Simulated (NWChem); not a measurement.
The numbers come from NWChem runs, not from measurements. System: C2H5FO2Si, charge 0, spin multiplicity 1, at a geometry optimised with B3LYP/def2-SVP. The structure started from a generated list of species. Level: PBE0/def2-SVP.

Job file:

```
start mol
memory heap 200 mb stack 800 mb global 1000 mb
geometry units angstroms nocenter noautoz noautosym
  O      3.344699     0.215591     0.047051
  C      2.232327     0.285638     0.496391
  C      0.981869    -0.023008    -0.313338
  O     -0.154547     0.097773     0.509286
  Si    -1.686443    -0.440569     0.192239
  F     -2.347798     0.436606    -1.004212
  H      2.018452     0.590411     1.555318
  H      0.944954     0.682623    -1.165482
  H      1.090659    -1.039624    -0.740664
  H     -2.466705    -0.228644     1.428099
  H     -1.653373    -1.848949    -0.279734
end
basis spherical
  * library def2-svp
end
dft
  xc pbe0
  semidirect memsize 60000000 filesize 0
  iterations 100
end
task dft energy
```

Part of the output:

```
             Northwest Computational Chemistry Package (NWChem) 7.3.0
             --------------------------------------------------------

                                NWChem Input Module
                                -------------------

 Scaling coordinates for geometry "geometry" by  1.889725989
 (inverse scale =  0.529177249)

                             Geometry "geometry" -> ""
                             -------------------------

 Output coordinates in angstroms (scale by  1.889725989 to convert to a.u.)

  No.       Tag          Charge          X              Y              Z
 ---- ---------------- ---------- -------------- -------------- --------------
    1 O                    8.0000     3.34469900     0.21559100     0.04705100
    2 C                    6.0000     2.23232700     0.28563800     0.49639100
    3 C                    6.0000     0.98186900    -0.02300800    -0.31333800
    4 O                    8.0000    -0.15454700     0.09777300     0.50928600
    5 Si                  14.0000    -1.68644300    -0.44056900     0.19223900
    6 F                    9.0000    -2.34779800     0.43660600    -1.00421200
    7 H                    1.0000     2.01845200     0.59041100     1.55531800
    8 H                    1.0000     0.94495400     0.68262300    -1.16548200
    9 H                    1.0000     1.09065900    -1.03962400    -0.74066400
   10 H                    1.0000    -2.46670500    -0.22864400     1.42809900
   11 H                    1.0000    -1.65337300    -1.84894900    -0.27973400

 Effective nuclear repulsion energy (a.u.)     290.9851416534

            Nuclear Dipole moment (a.u.)
            ----------------------------
        X                 Y               Z
 ---------------- ---------------- ----------------
    -0.0000094486    -0.0000056692    -0.0000207870


 Summary of "ao basis" -> "" (spherical)
 ------------------------------------------------------------------------------
       Tag                 Description            Shells   Functions and Types
 ---------------- ------------------------------  ------  ---------------------
 *                          def2-svp                  on all atoms

                                 NWChem DFT Module
                                 -----------------

 Summary of "ao basis" -> "ao basis" (spherical)
 ------------------------------------------------------------------------------
       Tag                 Description            Shells   Functions and Types
 ---------------- ------------------------------  ------  ---------------------
 O                          def2-svp                 6       14   3s2p1d
 C                          def2-svp                 6       14   3s2p1d
 Si                         def2-svp                 8       18   4s3p1d
 F                          def2-svp                 6       14   3s2p1d
 H                          def2-svp                 3        5   2s1p

 Summary of "ao basis" -> "ao basis" (spherical)
 ------------------------------------------------------------------------------
       Tag                 Description            Shells   Functions and Types
 ---------------- ------------------------------  ------  ---------------------
 O                          def2-svp                 6       14   3s2p1d
 C                          def2-svp                 6       14   3s2p1d
 Si                         def2-svp                 8       18   4s3p1d
 F                          def2-svp                 6       14   3s2p1d
[...]
 ---------------- ----- ----------------- --------- --------- ---------  ------
 d= 0,ls=0.0,diis     1   -618.0794840643 -9.09D+02  2.51D-02  1.44D+00     4.8
 d= 0,ls=0.0,diis     2   -617.7726383226  3.07D-01  1.30D-02  4.93D+00     6.3
 d= 0,ls=0.0,diis     3   -618.2493332053 -4.77D-01  2.53D-03  8.39D-02     7.8
 d= 0,ls=0.0,diis     4   -618.2540260587 -4.69D-03  1.03D-03  3.85D-02     9.2
 d= 0,ls=0.0,diis     5   -618.2574517647 -3.43D-03  1.91D-04  6.50D-04    10.7
  Resetting Diis
 d= 0,ls=0.0,diis     6   -618.2575136999 -6.19D-05  4.81D-05  5.46D-05    12.3
 d= 0,ls=0.0,diis     7   -618.2575186507 -4.95D-06  3.54D-05  8.67D-06    13.9
 d= 0,ls=0.0,diis     8   -618.2575175272  1.12D-06  2.12D-05  2.14D-05    15.5
 d= 0,ls=0.0,diis     9   -618.2575194123 -1.89D-06  3.18D-06  2.10D-07    17.1
 d= 0,ls=0.0,diis    10   -618.2575194306 -1.83D-08  9.51D-07  2.09D-08    18.7

         Total DFT energy =     -618.257519430564
      One electron energy =    -1431.217713874364
           Coulomb energy =      582.803189547354
    Exchange-Corr. energy =      -60.828136756982
 Nuclear repulsion energy =      290.985141653428

 Numeric. integr. density =       56.000015690181

     Total iterative time =     18.1s

                       DFT Final Molecular Orbital Analysis
                       ------------------------------------

 Vector   26  Occ=2.000000D+00  E=-3.544404D-01
              MO Center= -9.3D-01, -3.4D-01,  2.7D-01, r^2= 4.0D+00
   Bfn.  Coefficient  Atom+Function         Bfn.  Coefficient  Atom+Function
  ----- ------------  ---------------      ----- ------------  ---------------
    48      0.349224   4 O  pz               51      0.252986   4 O  pz
   109      0.246551  11 H  s               104     -0.238220  10 H  s
   105     -0.191689  10 H  s               110      0.166915  11 H  s
    80     -0.164770   6 F  pz               65     -0.152722   5 Si py
    94      0.142830   8 H  s                79     -0.134827   6 F  py

 Vector   27  Occ=2.000000D+00  E=-3.326675D-01
              MO Center= -5.9D-03, -1.6D-01,  8.6D-02, r^2= 2.8D+00
   Bfn.  Coefficient  Atom+Function         Bfn.  Coefficient  Atom+Function
  ----- ------------  ---------------      ----- ------------  ---------------
    47      0.485920   4 O  py               50      0.375439   4 O  py
    99      0.207152   9 H  s                33     -0.196418   3 C  py
    94     -0.195429   8 H  s               109      0.167750  11 H  s
   110      0.166174  11 H  s               100      0.125573   9 H  s
     5      0.121911   1 O  py               95     -0.102113   8 H  s

 Vector   28  Occ=2.000000D+00  E=-2.812590D-01
              MO Center=  2.6D+00,  2.4D-01,  2.6D-01, r^2= 2.1D+00
   Bfn.  Coefficient  Atom+Function         Bfn.  Coefficient  Atom+Function
  ----- ------------  ---------------      ----- ------------  ---------------
     6      0.474381   1 O  pz                9      0.343053   1 O  pz
    31      0.303287   3 C  s                89     -0.251081   7 H  s
     4      0.207706   1 O  px               90     -0.202422   7 H  s
    32      0.188985   3 C  px               34      0.167999   3 C  pz
     7      0.166873   1 O  px               37      0.159826   3 C  pz

 Vector   29  Occ=0.000000D+00  E=-3.462074D-02
              MO Center=  2.4D+00,  2.2D-01,  2.5D-01, r^2= 2.0D+00
   Bfn.  Coefficient  Atom+Function         Bfn.  Coefficient  Atom+Function
  ----- ------------  ---------------      ----- ------------  ---------------
    22      0.514772   2 C  py               19      0.484917   2 C  py
     8     -0.419587   1 O  py                5     -0.389595   1 O  py
   100      0.349208   9 H  s                95     -0.336559   8 H  s
    36      0.168207   3 C  py               23     -0.154032   2 C  pz
    20     -0.144610   2 C  pz               94     -0.142222   8 H  s

 Vector   30  Occ=0.000000D+00  E= 3.539429D-02
              MO Center= -1.6D+00, -6.8D-01,  3.1D-01, r^2= 3.7D+00
   Bfn.  Coefficient  Atom+Function         Bfn.  Coefficient  Atom+Function
  ----- ------------  ---------------      ----- ------------  ---------------
    67      0.900478   5 Si px               69      0.556953   5 Si pz
    45     -0.534749   4 O  s                77      0.360144   6 F  s
   100      0.325019   9 H  s                31     -0.282433   3 C  s
    36      0.206145   3 C  py               64      0.201123   5 Si px
    68     -0.156272   5 Si py               66      0.149340   5 Si pz

 Vector   31  Occ=0.000000D+00  E= 4.199931D-02
              MO Center= -1.0D+00, -2.2D-01, -1.9D-01, r^2= 4.4D+00
   Bfn.  Coefficient  Atom+Function         Bfn.  Coefficient  Atom+Function
  ----- ------------  ---------------      ----- ------------  ---------------
    31      0.984859   3 C  s                68     -0.728276   5 Si py
    69      0.582548   5 Si pz               95     -0.542234   8 H  s
   100     -0.486734   9 H  s               105     -0.467341  10 H  s
    67     -0.460798   5 Si px               45      0.382458   4 O  s
   110     -0.356532  11 H  s                17     -0.326255   2 C  s

 center of mass
 --------------
 x =  -0.03947073 y =   0.03979155 z =  -0.03151501

 moments of inertia (a.u.)
 ------------------
         183.087923611671         -87.098142481865        -159.640224467914
         -87.098142481865        1731.956480562349          24.364568390066
        -159.640224467914          24.364568390066        1665.242752076014

     Multipole analysis of the density
     ---------------------------------

     L   x y z        total         alpha         beta         nuclear
     -   - - -        -----         -----         ----         -------
     0   0 0 0     -0.000000    -28.000000    -28.000000     56.000000

     1   1 0 0     -0.573889     -0.286940     -0.286940     -0.000009
     1   0 1 0     -0.410990     -0.205492     -0.205492     -0.000006
     1   0 0 1      0.218706      0.109363      0.109363     -0.000021

     2   2 0 0    -39.841108   -430.187333   -430.187333    820.533557
     2   1 1 0      1.210654    -25.889003    -25.889003     52.988660
     2   1 0 1     -1.307719    -36.868712    -36.868712     72.429704
     2   0 2 0    -29.994918    -34.174661    -34.174661     38.354404
     2   0 1 1      0.167687      4.859868      4.859868     -9.552050
     2   0 0 2    -30.865087    -51.495324    -51.495324     72.125562

 Task  times  cpu:       18.7s     wall:       18.7s

 Total times  cpu:       18.8s     wall:       18.8s
```
